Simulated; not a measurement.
The numbers below are computed, except where a source is named.
Task: These are the eigenvalues of the occupied orbitals of an atom or ion with whole-number occupations (hartree). Level of theory: scalar-relativistic Kohn-Sham, LDA (Slater exchange, Perdew-Wang correlation), spin-polarised, spherical densities, finite nucleus; Fermi nuclear charge, rms radius of each element as measured or else 0.836 A^(1/3) + 0.57 fm (a radial shooting solver on a logarithmic mesh with Libxc functionals).

| orbital | eigenvalue |
|---|---|
| 1s up | -4849.768 |
| 1s down | -4849.768 |
| 2s up | -925.9486 |
| 2s down | -925.9471 |
| 2p up | -754.9226 |
| 2p down | -754.9213 |
| 3s up | -237.8883 |
| 3s down | -237.8668 |
| 3p up | -190.9908 |
| 3p down | -190.9685 |
| 3d up | -153.4146 |
| 3d down | -153.3964 |
| 4s up | -62.57274 |
| 4s down | -62.55675 |
| 4p up | -47.27804 |
| 4p down | -47.26314 |
| 4d up | -32.99322 |
| 4d down | -32.97682 |
| 4f up | -18.26438 |
| 4f down | -18.24167 |
| 5s up | -14.40802 |
| 5s down | -14.33897 |
| 5p up | -9.54537 |
| 5p down | -9.45965 |
| 5d up | -4.74100 |
| 5d down | -4.64161 |
| 6s up | -2.28371 |
| 6s down | -2.19169 |
| 6p up | -1.15062 |
| 6p down | -1.08007 |
| 5f up | -0.41707 |
| 7s up | -0.36425 |
| 5f down | -0.32112 |

Which element is it, and in what charge state? The configuration may be excited. Open shells, if any, are filled with parallel spins first.

Result: Z = 97, berkelium, charge +1: Bk+ in [Rn] 5f9 7s1. The list shows which subshells hold electrons but not how many an open one holds; the 1s level, -4849.8 hartree, gives Z - s = 98.5 by -(Z - s)^2/2, which with screening and relativity narrows Z to a few neighbours, and the depths of the outer levels then fix element, charge and occupations together.

Cost: the calculation behind this took 0.34 s on one thread (processor not recorded).
